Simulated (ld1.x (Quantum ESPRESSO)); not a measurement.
**Building the ultrasoft potential for antimony (Sb) (LDA (PZ), scalar-relativistic).**

| Item | Value |
| --- | --- |
| Element | Sb |
| Generator | ld1.x (Quantum ESPRESSO) 7.5 |
| Type | ultrasoft |
| Functional | LDA (PZ) |
| Relativity | scalar-relativistic |
| Frozen core | [Kr] 4d10 |
| Valence charge | 5 |
| Reference configuration | 5s2 5p1.5 (charge +1.5) |
| Partial waves | 5s (bound): rcut 1.20, rcutus 1.40 bohr; 5s channel at 0.3 Ry: rcut 1.20, rcutus 1.40 bohr; 5p (bound): rcut 1.70, rcutus 2.15 bohr; 5p channel at -0.15 Ry: rcut 1.70, rcutus 2.15 bohr; 5d channel at 0.05 Ry: rcut 1.70, rcutus 1.95 bohr |
| Local potential | all-electron potential smoothed inside 2.10 bohr (lloc = -1) |
| Core correction | none |
| Augmentation charge | built from norm-conserving waves at rcut, not smoothed further |

All-electron outer shells of the reference configuration (LDA (PZ), scalar-relativistic, ld1.x):

| shell | level (eV) | outermost node (bohr) | outermost maximum (bohr) |
| --- | --- | --- | --- |
| 5s | -25.28 | 0.95 | 1.86 |
| 5p | -16.22 | 1.04 | 2.21 |

Problem. Does this generation succeed?

Solution. No. ld1.x (Quantum ESPRESSO) 7.5 stopped with "chargeps: negative rho": the pseudo-density turned negative during the self-consistent test, most likely because a state had been found with a wrong node count and its wave set to zero before. Before that it printed "Warning: n=1, l=0 expected 0 nodes, found 1".

Time and hardware: the run behind this lasted 0.49 s of wall time on one thread (processor not recorded).
